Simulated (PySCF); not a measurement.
**TDDFT excited states: C2H11GeNSi**

C₂H₁₁GeNSi.
InChI=1S/C2H11GeNSi/c1-2-4-5-3/h4H,2,5H2,1,3H3

Method: TDDFT PBE0/def2-SVPD, vertical, gas phase, core orbitals frozen in the response in PySCF. The structure is a single PBE0-D3(BJ)/def2-SVP conformer in the gas phase; no vibrational or solvent corrections. The PBE0/def2-SVPD calculation is non-relativistic and has no spin–orbit coupling, an omission that weighs most on germanium. Torsions of this conformer, `[CH3:1][CH2:2][NH:3][SiH2:4][GeH3:5]`: C1–C2–N3–Si4 83°, C2–N3–Si4–Ge5 49°.

```tsv
state	E (eV)	E (kJ/mol)	λ (nm)	f	|μ| (D)	main configurations (H = HOMO, L = LUMO)
S1	5.49	530	225.8	0.0031	0.39	H→L (98%)
S2	5.99	578	206.8	0.043	1.38	H→L+1 (95%)
S3	6.39	617	194.0	0.013	0.73	H→L+2 (88%)
S4	6.50	627	190.7	0.013	0.72	H→L+3 (87%), H→L+2 (8%)
S5	6.82	658	181.9	0.017	0.81	H→L+4 (87%)
S6	6.98	673	177.8	0.0047	0.42	H→L+5 (44%), H→L+6 (34%), H-1→L (16%)
```

The lowest singlet comes at 226 nm (530 kJ/mol) in the ultraviolet; it is very weak; its leading configuration is HOMO→LUMO (98%). The strongest level in the table is S2 at 5.99 eV (207 nm, f = 0.043). Löwdin shares by element: HOMO nitrogen 51%, silicon 12%, carbon 8% or more, hydrogen 8% or more (atoms not listed hold the other 22%); LUMO silicon 27%, hydrogen 17% or more, germanium 15% (atoms not listed hold the other 40%). Orbital energies (eV): HOMO-3 -9.39, HOMO-2 -9.16, HOMO-1 -8.19, HOMO -6.76, LUMO 0.07, LUMO+1 0.26, LUMO+2 0.74. Weighted by f, the mean energy of these states is 6.30 eV. Of the 6 states listed, 4 reach f = 0.01 and none stays under 0.0005. No computed singlet lies in the visible range (380 to 750 nm); the lowest, at 226 nm, stands 2.23 eV above its violet end (3.26 eV). Singlets were solved by full linear response.

Run time: the TDDFT PBE0/def2-SVPD run behind this (16 atoms in its input) needed 43 s of wall time on one thread (processor not recorded).
